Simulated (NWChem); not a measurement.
```csv
,SMILES,formula,geometry optimised at
A,[Si]=S,"SiS, singlet",PBE0/def2-SVP
B,C#CC(=C)C,C5H6,PBE0/def2-SVP
C,CC(C)Br,C3H7Br,PBE0/def2-SVP
D,ClB(Cl)B(Cl)Cl,B2Cl4,PBE0/def2-SVP
```

Task: Rank by dipole moment, lowest first, as NWChem gives it at B3LYP/6-31G*. Flexible species stand in one conformer each, which need not be the lowest.

Result: D (0.00 D), B (0.42 D), A (1.79 D), C (2.36 D)
